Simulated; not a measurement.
`O=C=NBF` + H₂S → `FBS` + `N=C=O`  (ligand exchange at a B–N bond)

Computed with an electronic-structure code on PBE0-D4/def2-TZVP structures; ΔE is electronic, products minus reactants. CCSD(T)/CBS is frozen-core, at the limit of the def2 triple- and quadruple-zeta sets. One conformer a species, not always the lowest.

```json
{"species": "`O=C=NBF`", "CCSD(T)/CBS(def2) energy (Eh)": "-293.19456"}
{"species": "H₂S", "CCSD(T)/CBS(def2) energy (Eh)": "-398.97119"}
{"species": "`FBS`", "CCSD(T)/CBS(def2) energy (Eh)": "-523.63756"}
{"species": "`N=C=O`", "CCSD(T)/CBS(def2) energy (Eh)": "-168.51449"}
```

(1) Work out ΔE.

Largest T1 diagnostic among the species: 0.018.

Answers

(1) ΔE = (-523.63756) + (-168.51449) − (-293.19456) − (-398.97119) = 0.01370 Eh = +0.37 eV.

In def2-TZVPP, CCSD(T) changes the Hartree–Fock value by −0.16 eV (the triples alone add −0.03 eV) and MP2 changes it by −0.16 eV. From r2SCAN to r2SCAN0 (25 % exact exchange), in def2-TZVPP and without D4, ΔE moves by +0.03 eV. Leaving LDA and LC-ωPBE aside and taking each functional with its dispersion term where it has one, the values, not all of them listed here, spread over 0.17 eV, from revPBE-D4 to BHLYP-D4.

Wall times of runs on species here (3 to 6 atoms): revPBE-D4/def2-TZVPP single point (4 runs), 0.15 to 1.9 s each; PBE0-D4/def2-TZVP vibrational analysis (4 runs), 2.9 to 63 s each. They ran on 2 threads of AMD EPYC 7R13 (where recorded). Some hosts were shared, and the program was a development build.
